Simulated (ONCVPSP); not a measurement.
**How hard is this americium ONCV potential?**

- Element: americium
- Generator: ONCVPSP 4.0.1
- Type: optimised norm-conserving Vanderbilt (ONCV)
- Functional: PBE
- Relativity: scalar-relativistic
- Frozen core: [Xe] 4f14 5d10
- Valence charge: 17
- Reference configuration: 5f7 6s2 6p6 7s2
- Partial waves: 6s+7s: rc 2.65 bohr, ncon 3, nbas 6, qcut 6 1/bohr, 2 projectors; 6p: rc 1.85 bohr, ncon 3, nbas 7, qcut 5 1/bohr, 2 projectors, debl 3.4 Ha; d scattering state at 0.26 Ha: rc 2.15 bohr, ncon 4, nbas 8, qcut 5.2 1/bohr, 1 projector; 5f: rc 1.20 bohr, ncon 4, nbas 7, qcut 10.2 1/bohr, 2 projectors, debl 1.5 Ha
- Local potential: polynomial inside 0.95 bohr (lpopt 3, dvloc0 0 Ha)
- Core correction: Teter function, fcfact 7.8, rcfact 1.5

In the d channel the program set the typed energies aside and used 0.050 Ha.

Q: For each optimised wave give the share of its norm inside rc, the residual kinetic energy above qcut (Ha) and the cutoffs (Ha) for errors of 10, 1, 0.1 and 0.01 mHa per electron.

A:

```json
{"wave": "6s", "norm inside rc": "0.989", "residual KE": "5.1e-08", "10 mHa": "4.5", "1 mHa": "8.3", "0.1 mHa": "10.4", "0.01 mHa": "11.9"}
{"wave": "7s", "norm inside rc": "0.136", "residual KE": "4.1e-09", "10 mHa": "2.7", "1 mHa": "8.4", "0.1 mHa": "11.1", "0.01 mHa": "13.1"}
{"wave": "6p", "norm inside rc": "0.619", "residual KE": "5.7e-04", "10 mHa": "7.6", "1 mHa": "11.6", "0.1 mHa": "43.4", "0.01 mHa": "82.2"}
{"wave": "p projector 2", "norm inside rc": "0.095", "residual KE": "2.3e-03", "10 mHa": "10.3", "1 mHa": "14.6", "0.1 mHa": "51.3", "0.01 mHa": "64.6"}
{"wave": "d projector 1", "norm inside rc": "0.365", "residual KE": "2.0e-05", "10 mHa": "3.9", "1 mHa": "5.7", "0.1 mHa": "11.3", "0.01 mHa": "18.4"}
{"wave": "5f", "norm inside rc": "0.502", "residual KE": "2.9e-03", "10 mHa": "46.5", "1 mHa": "77.7", "0.1 mHa": "135.8", "0.01 mHa": "177.0"}
{"wave": "f projector 2", "norm inside rc": "0.118", "residual KE": "1.6e-03", "10 mHa": "43.8", "1 mHa": "53.8", "0.1 mHa": "86.0", "0.01 mHa": "139.1"}
```

The occupied waves need 78 Ha and 136 Ha for 1 and 0.1 mHa. Note: ghosts flagged at negative energy: s at -237.6 eV, p at -33.8 eV, d at -35.5 eV; GHOST(+) flags only above 600 eV. A true bound ghost makes a file unfit for plane-wave use. 1 of 4 tests not solved or not reliable.

Run time: the ONCVPSP run behind this took 4.4 s of wall time on one thread (processor not recorded).
